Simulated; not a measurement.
Input (B2PLYP/def2-TZVPD):

Input:
```yaml
crystal:
  periodic: [false, false, false]
  atoms:
    - {symbol: K, position_ang: [-0.00000000, -0.00000000, -1.27568738]}
    - {symbol: Cl, position_ang: [0.00000000, 0.00000000, 1.42576825]}
basis:
  gaussian:
    orbitals: def2-TZVPD
hamiltonian:
  xc: {name: B2PLYP}
total_charge: 1
magnetization: {spin_polarized: true, initial_magnetization: 1}
correlation: {electrons: outside_noble_gas}
```

Output:

```
WARN dft: RAYON_NUM_THREADS=1 ignored (pool sized by the plan → 1); use --threads N
Functional definition: B2PLYP
integrals: 0.04 GiB planned
605 factors; integrals over basis functions are off by at most 5.0e-4 eV
mean field: 0.32 GiB planned
mean field evaluation 1: about -28829.1499 eV, gradient 2.0e1 eV
mean field evaluation 2: about -28829.1969 eV, gradient 2.0e1 eV
mean field evaluation 4: about -28830.9619 eV, gradient 6.5e-1 eV
mean field evaluation 8: about -28830.9732 eV, gradient 3.8e-2 eV
mean field evaluation 16: about -28830.9732 eV, gradient 3.4e-5 eV
mean field evaluation 32: about -28830.9454 eV, gradient 1.9e0 eV
mean field -28830.97322055 eV, -1059.5187235196 hartree, gradient 2.9e-6 eV, S^2 0.755398; 2 other end points of the search recorded, 0 dependent functions left out
14 core orbitals not correlated, not the lowest: weight in the atoms' cores, before any rotation towards them, 0.807 or more for the frozen orbitals, at most 0.190 for the correlated occupied ones
reference -28830.97336381 eV, -1059.5187287845 hartree; 4, 3 occupied and 64, 65 virtual orbitals, 605 factors
second order -5.19265890 eV of doubles, -0.00000000 eV of singles
Total energy: -28832.37538172 eV, -1059.5702519921 hartree
```
